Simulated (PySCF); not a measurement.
## Spin-rotation constants: `CC(C)(C)[NH2]->[Al]([F])([F])[F]`, C$_{4}$H$_{11}$AlF$_{3}$N

Geometry:
```
atom   x (Å)   y (Å)   z (Å)
 Al1   1.082  -0.047  -2.321
  N2   0.987  -0.047  -0.309
  C3  -0.230   0.010   0.532
  C4   0.175  -0.008   2.009
  C5  -0.968   1.297   0.187
  C6  -1.084  -1.204   0.189
  H7   1.519  -0.888  -0.076
  H8   1.597   0.738  -0.075
  H9   0.722  -0.918   2.251
 H10  -0.708   0.032   2.639
 H11   0.801   0.849   2.250
 H12  -0.353   2.167   0.409
 H13  -1.211   1.307  -0.873
 H14  -1.890   1.372   0.758
 H15  -1.322  -1.195  -0.872
 H16  -0.555  -2.127   0.417
 H17  -2.011  -1.190   0.756
 F18   2.738  -0.126  -2.330
 F19   0.423   1.398  -2.768
 F20   0.289  -1.421  -2.773
```

Method: GIAO LDA/def2-SVP magnetisability, rotational g tensor and spin-rotation constants, non-relativistic, gas phase (PySCF). Geometry: GFN2-xTB.

Give the nuclear spin-rotation constants along the inertial axes (H = +C I·J) beside the isotropic shieldings.

Rotational constants 1.9576, 0.8173, 0.8097 GHz. A star marks the isotopologue with that one atom substituted, in its own axes.
| atom | isotope | Caa (kHz) | Cbb (kHz) | Ccc (kHz) | mean (kHz) | σ (ppm) |
| --- | --- | --- | --- | --- | --- | --- |
| Al1 | 27Al | 0.995 | 0.302 | 0.317 | 0.538 | 522.5 |
| N2 | 14N | 0.101 | 0.053 | 0.053 | 0.069 | 186.1 |
| H7 | 1H | -0.233 | -0.026 | -0.059 | -0.106 | 29.1 |
| H8 | 1H | -0.233 | -0.026 | -0.059 | -0.106 | 29.1 |
| H9 | 1H | -0.224 | -0.022 | -0.058 | -0.101 | 30.3 |
| H10 | 1H | 0.000 | -0.100 | -0.068 | -0.056 | 29.9 |
| H11 | 1H | -0.224 | -0.021 | -0.059 | -0.101 | 30.3 |
| H12 | 1H | -0.243 | -0.012 | -0.059 | -0.105 | 30.4 |
| H13 | 1H | -0.060 | -0.089 | -0.040 | -0.063 | 29.2 |
| H14 | 1H | -0.030 | -0.096 | -0.061 | -0.062 | 30.2 |
| H15 | 1H | -0.059 | -0.089 | -0.040 | -0.063 | 29.2 |
| H16 | 1H | -0.244 | -0.012 | -0.058 | -0.105 | 30.4 |
| H17 | 1H | -0.030 | -0.096 | -0.061 | -0.062 | 30.2 |
| F18 | 19F | 1.425 | 0.713 | 0.463 | 0.867 | 345.0 |
| F19 | 19F | 1.610 | 0.404 | 0.530 | 0.848 | 356.6 |
| F20 | 19F | 1.609 | 0.403 | 0.529 | 0.847 | 356.7 |
| C3 | 13C* | 0.307 | 0.158 | 0.144 | 0.203 | 144.1 |
| C4 | 13C* | 0.280 | 0.142 | 0.120 | 0.181 | 158.0 |

For the geometry as given, no vibrational averaging.

The PySCF run behind this (20 atoms in its input) took 37 s of wall time on one thread of Arm Neoverse V1, with a peak memory of 0.76 GiB. The host was shared with other jobs, which can slow a run.
